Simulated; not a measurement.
Reactions of C3H6N2O (`C=NC(O)=NC`).

Program: an electronic-structure code. Geometries: PBE0-D4/def2-TZVP. ΔE: electronic, gas phase. CBS: MP2 limit from def2 TZ/QZ plus the TZ coupled-cluster correction, frozen cores. This one scheme is used for every species, atoms too. Double bonds are as drawn, so ΔE can hold a change between cis and trans. Functionals use def2-TZVPP. B3LYP here is the variant with VWN-RPA as its local correlation; programs differ in this. No spin–orbit coupling; open shells (•) take unrestricted orbitals. Spin–orbit coupling would lower the free atoms: a little for C, O. For Se outer-core shells are correlated without core-valence functions, so the limit isn't a true one: a few kJ/mol of doubt a bond, and 10 to 20 or more in all where bonds break to atoms. Scalar relativity is left out up to krypton. Each species was taken in one conformer, which may not be the lowest.

```csv
reaction,CCSD(T)/CBS(def2) (eV)
`C=N/C(O)=N\C` + H₂O → `CN=C(O)O` + `C=N`,0.15
`C=N/C(O)=N\C` → 3 C• + 6 H• + 2 N• + O•,?
`C=N/C(O)=N\C` + CH₃SH → `CSC` + `C=NC(=N)O`,?
`C=N/C(O)=N\C` → `N/C=N\CC=O`,-0.28
`C=N/C(O)=N\C` → `N/C=C(\N)C=O`,-0.38
`C=N/C(O)=N\C` + NH₃ → `C/N=C(\N)O` + `C=N`,-0.07
`C=N/C(O)=N\C` + `[SiH3][SeH]` → `C[Se][SiH3]` + `C=NC(=N)O`,?
`C=N/C(O)=N\C` → `CN=C(O)C=N`,-0.10
`C=N/C(O)=N\C` → `COCN=C=N`,0.42
`C=N/C(O)=N\C` → `[CH2]` (triplet) + `C=NC(=N)O`,4.21
```

(1) Fill in the missing values. (An estimate is asked.)

Largest T1 diagnostic: 0.016, for `N/C=C(\N)C=O`.

Results:

(1) Computed: `C=N/C(O)=N\C` → 3 C• + 6 H• + 2 N• + O•: +50.44 eV; `C=N/C(O)=N\C` + CH₃SH → `CSC` + `C=NC(=N)O`: -0.28 eV; `C=N/C(O)=N\C` + `[SiH3][SeH]` → `C[Se][SiH3]` + `C=NC(=N)O`: -0.25 eV.

Wall-clock times of runs on species here (3 to 12 atoms): PBE0-D4/def2-TZVPP single point (16 runs), 0.2 to 7 s each; PBE0-D4/def2-TZVP relaxation (16 runs), 0.8 to 69 s each; PBE0-D4/def2-TZVP vibrational analysis (11 runs), 0.8 s to 4 min each; CCSD(T)/def2-TZVPP single point (16 runs), 0.3 s to 5 min each. They ran on 2 to 4 threads of various AMD EPYC, Arm Neoverse and Intel Xeon processors (where recorded). Some hosts were shared, so the times are rough. The program was a development build.
